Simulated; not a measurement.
Reactions of `[OH][Al]1[O]C[SiH2]1`.

Calculated with an electronic-structure code (gas phase, PBE0-D4/def2-TZVP geometries, no zero-point term in ΔE). CCSD(T)/CBS is the MP2 limit (def2-TZVPP, def2-QZVPP) plus CCSD(T) − MP2 in def2-TZVPP, frozen cores. This one scheme is used for every species, atoms too. Open shells (•) are unrestricted, without spin–orbit coupling. Spin–orbit coupling would lower the free atoms: a little for Al, C, O, Si. For Ge outer-core shells are correlated without core-valence functions, so the limit isn't a true one: a few kJ/mol of doubt a bond, and 10 to 20 or more in all where bonds break to atoms. Scalar relativity is left out up to krypton. Each species was taken in one conformer, which may not be the lowest.

Q: Order these by ΔE at CCSD(T)/CBS, lowest first. (An estimate is asked.)
A. `[OH][Al]1[O]C[SiH2]1` + `[SH][GeH]` → `C1[O][AlH][SiH2]1` + `[OH][Ge][SH]`
B. `[OH][Al]1[O]C[SiH2]1` → `O=[C]([AlH2])O[SiH3]`
C. `[OH][Al]1[O]C[SiH2]1` + H₂ → `C1[O][AlH][SiH2]1` + H₂O
D. `[OH][Al]1[O]C[SiH2]1` → Al• + C• + 5 H• + 2 O• + Si•

A: A (+46.6 kJ/mol), C (+117.2 kJ/mol), B (+169.2 kJ/mol), D (+3643.0 kJ/mol).

Largest T1 diagnostic: 0.018, for Al•.

Wall times of runs on species here (2 to 10 atoms): CCSD(T)/def2-QZVPP single point (3 runs), 0.15 to 65 s each on 2 threads; CCSD(T)/def2-TZVPP single point (7 runs), 0.1 s to 2.1 min each on 2 to 4 threads. They ran on various Arm Neoverse and Intel Xeon processors (where recorded). Some hosts were shared, so the times are rough. The program was a development build.
